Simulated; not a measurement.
Consider the ligand exchange at the Si–N bond: `C=N[SiH](O)Br` + `O[SiH3]` → `O[SiH](Br)O[SiH3]` + `C=N`.

Isolated molecules relaxed with PBE0-D4/def2-TZVP; ΔE leaves out vibrations. CCSD(T)/CBS adds triple-zeta CCSD(T) − MP2 to the extrapolated MP2 energy (def2 sets, frozen cores). This one scheme is used for every species. DFT in def2-TZVPP. B3LYP here is the variant with VWN-RPA as its local correlation; programs differ in this. For Br outer-core shells are correlated without core-valence functions, which leaves a few kJ/mol of doubt a bond. Scalar relativity is left out up to krypton. One conformer a species, not always the lowest.

`C=N[SiH](O)Br`:

```xyz
9

C    -1.517   -0.921    0.211
N    -0.825   -0.018   -0.325
Si    0.858    0.241   -0.028
O     1.120    1.807    0.321
Br    1.890   -0.362   -1.895
H    -2.584   -1.010   -0.022
H    -1.126   -1.663    0.924
H     1.422   -0.539    1.094
H     0.763    2.464   -0.281
```

`O[SiH3]`:

```xyz
6

O     0.597    1.133   -0.036
Si   -0.149   -0.330   -0.157
H     0.674    1.526    0.834
H     0.558   -1.376    0.632
H    -0.122   -0.682   -1.595
H    -1.558   -0.271    0.322
```

`O[SiH](Br)O[SiH3]`:

Cartesian coordinates in Å:
```
O -0.326 -2.455 0.045
Si -0.038 -1.063 0.828
Br 2.157 -0.771 1.069
O -0.614 0.223 0.037
Si -0.240 1.656 -0.679
H 0.153 -2.647 -0.762
H -0.666 -1.181 2.149
H 0.627 1.419 -1.860
H 0.459 2.542 0.283
H -1.514 2.279 -1.110
```

`C=N`:

Z-matrix (Å, degrees):
```
C
N 1 1.261
H 1 1.096 2 124.9
H 1 1.092 2 118.8 3 -180.0
H 2 1.021 1 111.0 3 -0.0
```

```json
{"level": "B3LYP-D4", "ΔE (kcal/mol)": "-19.7"}
{"level": "r2SCAN", "ΔE (kcal/mol)": "-19.0"}
{"level": "B3LYP", "ΔE (kcal/mol)": "-19.0"}
{"level": "HF/def2-TZVPP", "ΔE (kcal/mol)": "-21.7"}
{"level": "SCS-MP2/def2-TZVPP", "ΔE (kcal/mol)": "-20.0"}
{"level": "MP2/def2-QZVPP", "ΔE (kcal/mol)": "-19.3"}
{"level": "HF/CBS(def2)", "ΔE (kcal/mol)": "-22.1"}
{"level": "MP2/CBS(def2)", "ΔE (kcal/mol)": "-19.2"}
```

What does CCSD(T)/CBS give? (Best estimate.)

The program gave: -20.0 kcal/mol. The listed levels differ from it by 0.3, 1.0, 1.0, -1.7, 0.0, 0.7, -2.1, 0.8 kcal/mol.

Largest T1 diagnostic among the species: 0.012.

From PBE to PBE0 (25 % exact exchange), in def2-TZVPP and without D4, ΔE moves by −1.1 kcal/mol. In def2-TZVPP, CCSD(T) changes the Hartree–Fock value by +1.6 kcal/mol (the triples alone add +0.4 kcal/mol) and MP2 changes it by +2.4 kcal/mol.

CCSD(T)/CBS has its own doubt, a few kJ/mol and more with outer-core shells, so smaller differences from it don't rank the levels.

Wall times of runs on species here (5 to 10 atoms): PBE0-D4/def2-TZVPP single point (4 runs), 0.8 to 3.6 s each on 2 to 4 threads; B3LYP-D4/def2-TZVPP single point (4 runs), 0.95 to 5.5 s each on 2 to 4 threads; CCSD(T)/def2-QZVPP single point, 21 s on 2 threads; MP2/def2-QZVPP single point (3 runs), 4.3 to 24 s each on 2 to 4 threads; PBE0-D4/def2-TZVP relaxation (4 runs), 6 s to 4.5 min each on 2 to 4 threads; CCSD(T)/def2-TZVPP single point (4 runs), 2.5 s to 3.7 min each on 2 to 4 threads. They ran on AMD EPYC 7B13 or Arm Neoverse V1 (where recorded). Some hosts were shared, and the program was a development build.
